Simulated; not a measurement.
Start from `B[CH2][GeH2][SiH3]` and change one atom or group to get `B[CH2][GeH2][NH2]`.

PBE0-D4/def2-TZVP geometries, multiplicity 1. Each molecule was computed in one conformer, which needn't be the lowest.

Scalar relativity is left out up to krypton.

```json
{"property": "LUMO energy (B3LYP/def2-TZVPP) / eV", "`B[CH2][GeH2][SiH3]`": "-1.30"}
{"property": "LUMO energy (ωB97M-V/def2-TZVPP) / eV", "`B[CH2][GeH2][SiH3]`": "0.75"}
{"property": "HOMO energy (B3LYP/def2-TZVPP) / eV", "`B[CH2][GeH2][SiH3]`": "-8.00"}
{"property": "HOMO–LUMO gap (PBE/def2-TZVPP) / eV", "`B[CH2][GeH2][SiH3]`": "5.12"}
{"property": "HOMO–LUMO gap (ωB97M-V/def2-TZVPP) / eV", "`B[CH2][GeH2][SiH3]`": "10.99"}
{"property": "HOMO energy (PBE0/def2-TZVPP) / eV", "`B[CH2][GeH2][SiH3]`": "-8.22"}
```

Give the same properties after the change, and the shifts. (Best estimate.)

The calculation gave: 
```csv
property,`B[CH2][GeH2][NH2]`,shift
LUMO energy (B3LYP/def2-TZVPP) / eV,-1.12,0.18
LUMO energy (ωB97M-V/def2-TZVPP) / eV,0.98,0.23
HOMO energy (B3LYP/def2-TZVPP) / eV,-7.22,0.78
HOMO–LUMO gap (PBE/def2-TZVPP) / eV,4.21,-0.91
HOMO–LUMO gap (ωB97M-V/def2-TZVPP) / eV,10.76,-0.23
HOMO energy (PBE0/def2-TZVPP) / eV,-7.46,0.76
```

With PBE0 the HOMO rises by 0.76 eV and the LUMO rises by 0.21 eV, so the gap narrows by about 0.55 eV. PBE moves the HOMO by 1.09 eV and ωB97M-V by 0.46 eV.

B3LYP here is the variant with VWN-RPA as its local correlation; programs differ in this.

Positive LUMOs are unbound, so they and the gaps depend on the basis.

Wall-clock times of runs on species here (12 to 13 atoms): PBE0-D4/def2-TZVPP single point (2 runs), 3.2 to 4.7 s each; wB97M-V/def2-TZVPP single point (2 runs), 13 to 17 s each; PBE0-D4/def2-TZVP relaxation (2 runs), 25 to 53 s each. They ran on 4 threads of Arm Neoverse V1. The hosts were shared, and the program was a development build.
